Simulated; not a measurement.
Species: Sg1.5+. Configuration: [Rn] 5f14 6d0.5 7s2 7p2 (fractional occupations, a model configuration).

All-electron calculation, scalar-relativistic Kohn-Sham, LDA (Slater exchange, Perdew-Wang correlation), spin-unpolarised, spherical densities, point nucleus. Program: a radial shooting solver on a logarithmic mesh with Libxc functionals.

Energy parts (hartree):
total: -40513.6286
kinetic: 51859.0299
electron-nucleus: -106370.0016
Hartree: 14592.6107
exchange-correlation: -595.2676

Orbitals (lengths in bohr, moments of r in powers of bohr; <r^-3> diverges for s and p1/2; r(max) is where P^2 peaks; r(90%) holds 90 % of the orbital's charge):
1s: occ. 2; eigenvalue (hartree) -6116.378; <1/r> 165.6; r(90%) 0.0204; r(max) 0.006031
2s: occ. 2; eigenvalue (hartree) -1213.121; <1/r> 39.00; r(90%) 0.0716; r(max) 0.03798
2p: occ. 6; eigenvalue (hartree) -941.3525; <1/r> 29.08; r(90%) 0.0734; <r^-3> 89350; r(max) 0.03434
3s: occ. 2; eigenvalue (hartree) -320.2669; <1/r> 14.04; r(90%) 0.174; r(max) 0.1091
3p: occ. 6; eigenvalue (hartree) -247.2396; <1/r> 11.34; r(90%) 0.189; <r^-3> 22960; r(max) 0.1162
3d: occ. 10; eigenvalue (hartree) -198.4945; <1/r> 10.31; r(90%) 0.179; <r^-3> 2178; r(max) 0.09577
4s: occ. 2; eigenvalue (hartree) -88.92180; <1/r> 6.145; r(90%) 0.361; r(max) 0.2418
4p: occ. 6; eigenvalue (hartree) -65.27985; <1/r> 5.111; r(90%) 0.403; <r^-3> 6494; r(max) 0.2669
4d: occ. 10; eigenvalue (hartree) -46.71740; <1/r> 4.594; r(90%) 0.425; <r^-3> 575.8; r(max) 0.2693
4f: occ. 14; eigenvalue (hartree) -28.67827; <1/r> 4.249; r(90%) 0.422; <r^-3> 134.5; r(max) 0.2281
5s: occ. 2; eigenvalue (hartree) -22.22207; <1/r> 2.884; r(90%) 0.710; r(max) 0.4860
5p: occ. 6; eigenvalue (hartree) -14.48270; <1/r> 2.392; r(90%) 0.821; <r^-3> 1776; r(max) 0.5515
5d: occ. 10; eigenvalue (hartree) -7.91798; <1/r> 2.024; r(90%) 0.957; <r^-3> 135.1; r(max) 0.6105
6s: occ. 2; eigenvalue (hartree) -4.18406; <1/r> 1.255; r(90%) 1.52; r(max) 0.9939
6p: occ. 6; eigenvalue (hartree) -2.28035; <1/r> 0.9673; r(90%) 1.92; <r^-3> 307.6; r(max) 1.211
5f: occ. 14; eigenvalue (hartree) -1.91356; <1/r> 1.526; r(90%) 1.32; <r^-3> 19.90; r(max) 0.7037
7s: occ. 2; eigenvalue (hartree) -0.82452; <1/r> 0.4980; r(90%) 3.63; r(max) 2.300
6d: occ. 0.5; eigenvalue (hartree) -0.81375; <1/r> 0.6543; r(90%) 2.89; <r^-3> 13.15; r(max) 1.626
7p: occ. 2; eigenvalue (hartree) -0.46970; <1/r> 0.3665; r(90%) 4.88; <r^-3> 41.92; r(max) 3.063

The highest occupied level is 7p at -12.781 eV. Summed over all electrons, <r^2> = 80.51 bohr^2, which gives a Langevin (diamagnetic) susceptibility term of -63.8 x 10^-6 cm^3/mol. The density falls to 0.001 e/bohr^3 at r = 4.86 bohr.

Run time: the calculation behind this took 0.18 s on one thread (processor not recorded).
